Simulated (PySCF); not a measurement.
# How methods differ on the ionisation energy of Md⁸⁷⁺

Md⁸⁷⁺ [Ne] 3s2 3p2 (3P) → Md⁸⁸⁺ [Ne] 3s2 3p1 (2P), as a difference of total energies. All numbers are calculated (PySCF 2.14, scalar relativity by spin-free X2C-1e, in an even-tempered Gaussian basis (16 s from 34 bohr⁻², ratio 2.5; 13 p from 44 bohr⁻², ratio 2.5; 4 d from 160 bohr⁻², ratio 2.7; 4 f from 250 bohr⁻², ratio 2.7)). Correlated levels: outer shells: 1s2 frozen; virtual orbitals above 40 to 60 times the deepest correlated orbital energy dropped. The calculations carry no spin-orbit coupling.

```json
{"method": "UHF", "ionisation energy (eV)": "13378.4"}
{"method": "LDA", "ionisation energy (eV)": "13377.9"}
{"method": "PBE", "ionisation energy (eV)": "13380.6"}
{"method": "PBE0", "ionisation energy (eV)": "13380.4"}
{"method": "r2SCAN", "ionisation energy (eV)": "13381.9"}
{"method": "r2SCAN0", "ionisation energy (eV)": "13381.4"}
{"method": "PBEsol", "ionisation energy (eV)": "13378.9"}
{"method": "MP2 (outer shells)", "ionisation energy (eV)": "13379.4"}
{"method": "SCS-MP2 (outer shells)", "ionisation energy (eV)": "13379.2"}
```

Spin-orbit coupling is strong in these open shells (close to jj coupling). The scalar numbers leave it out and a first-order estimate fails, so it can dominate the gap to the real levels.

Breit and QED terms and the two-electron picture change are absent.

For comparison: 14560 ± 250 eV (theoretical estimate listed by NIST; NIST Atomic Spectra Database, ionization energies).
